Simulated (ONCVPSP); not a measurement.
# Building the ONCV potential for ytterbium (LDA (Perdew-Wang 92), scalar-relativistic).

The input file (ONCVPSP 4.0.1):

```
# ATOM AND REFERENCE CONFIGURATION
# atsym  z   nc   nv     iexc    psfile
  Yb 70.00    9    4  -001012      upf
#
#   n    l    f
    1    0    2.00
    2    0    2.00
    2    1    6.00
    3    0    2.00
    3    1    6.00
    3    2   10.00
    4    0    2.00
    4    1    6.00
    4    2   10.00
    4    3   14.00
    5    0    2.00
    5    1    6.00
    6    0    2.00
#
# PSEUDOPOTENTIAL AND OPTIMIZATION
# lmax
    3
#
#   l,   rc,      ep,       ncon, nbas, qcut
    0    1.60    0.00    4    9    7.60
    1    2.35    0.00    4    8    6.40
    2    1.95    0.11    4    7    5.50
    3    0.85    0.00    5   10   17.70
#
# LOCAL POTENTIAL
# lloc, lpopt,  rc(5),   dvloc0
    3    5    0.85    0.00
#
# VANDERBILT-KLEINMAN-BYLANDER PROJECTORs
# l, nproj, debl
    0    2    0.90
    1    2    1.90
    2    2    1.80
    3    0    3.90
#
# MODEL CORE CHARGE
# icmod, fcfact, rcfact
    0    0.00    0.00
#
# LOG DERIVATIVE ANALYSIS
# epsh1, epsh2, depsh
   -4.00    5.00    0.02
#
# OUTPUT GRID
# rlmax, drl
    6.00    0.01
#
# TEST CONFIGURATIONS
# ncnf
    4
# nvcnf
#   n    l    f
    4
    4    3   14.00
    5    0    2.00
    5    1    6.00
    6    0    1.00
#
    4
    4    3   14.00
    5    0    2.00
    5    1    6.00
    6    0    0.00
#
    4
    4    3   13.00
    5    0    2.00
    5    1    6.00
    6    0    0.00
#
    5
    4    3   14.00
    5    0    2.00
    5    1    6.00
    6    0    0.00
    5    2    1.00
#
```

Command:

```bash
oncvpsp.x < Yb.dat > Yb.out
```

Resulting log (shortened: citation, most of the input echo, consistency checks and plot data are left out):

```
ONCVPSP  (Optimized Norm-Conservinng Vanderbilt PSeudopotential)
scalar-relativistic version 4.0.1

LXC   Exchange
LXC     Slater exchange (LDA)
LXC     [1] P. A. M. Dirac,  Math. Proc. Cambridge Philos. Soc. 26, 376 (1930)
LXC   Correlation
LXC     Perdew & Wang (LDA)

sratom123: lschfb convergence ERROR n,l,iter=   4   3   2
```

The run stopped because the all-electron bound-state solver failed for one shell.

The run took about 0.02 s on one core of a shared server CPU.
